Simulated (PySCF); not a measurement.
CH7GaO, neutral, multiplicity 1.

```xyz
10

Ga     0.4567     0.1236     0.0000
H      1.1957    -0.2500     1.3530
H      1.1957    -0.2500    -1.3530
C     -0.9263     1.5311     0.0000
H     -1.5680     1.4714    -0.8937
H     -1.5680     1.4714     0.8937
H     -0.4536     2.5281     0.0000
O     -0.7853    -1.6913     0.0000
H     -0.5591    -2.2293    -0.7711
H     -0.5591    -2.2293     0.7711
```

Geometry optimised at ωB97X-D3(BJ)/def2-SVP. The structure was generated by enumeration; whether it is a known compound was not checked.

These are HF/pcSseg-1 run with PySCF values and carry that method's errors. Non-relativistic, no solvent.

### Question
Give the absolute GIAO shielding of each atom: isotropic value and principal components (ppm). (The exact figures need the calculation; the answer reports its results.)

### Answer

```json
[
 {"atom": "Ga1", "σ(iso)": "1565.5", "σ11": "1460.0", "σ22": "1564.1", "σ33": "1672.5", "span": "212.5"},
 {"atom": "H2", "σ(iso)": "27.4", "σ11": "21.3", "σ22": "23.7", "σ33": "37.2", "span": "15.8"},
 {"atom": "H3", "σ(iso)": "27.4", "σ11": "21.3", "σ22": "23.7", "σ33": "37.2", "span": "15.8"},
 {"atom": "C4", "σ(iso)": "199.7", "σ11": "191.2", "σ22": "196.2", "σ33": "211.7", "span": "20.5"},
 {"atom": "H5", "σ(iso)": "31.8", "σ11": "27.0", "σ22": "28.8", "σ33": "39.5", "span": "12.5"},
 {"atom": "H6", "σ(iso)": "31.8", "σ11": "27.0", "σ22": "28.8", "σ33": "39.5", "span": "12.5"},
 {"atom": "H7", "σ(iso)": "32.2", "σ11": "27.5", "σ22": "28.3", "σ33": "40.8", "span": "13.2"},
 {"atom": "O8", "σ(iso)": "324.3", "σ11": "295.3", "σ22": "315.0", "σ33": "362.5", "span": "67.2"},
 {"atom": "H9", "σ(iso)": "28.8", "σ11": "20.0", "σ22": "23.5", "σ33": "42.9", "span": "22.9"},
 {"atom": "H10", "σ(iso)": "28.8", "σ11": "20.0", "σ22": "23.5", "σ33": "42.9", "span": "22.9"}
]
```
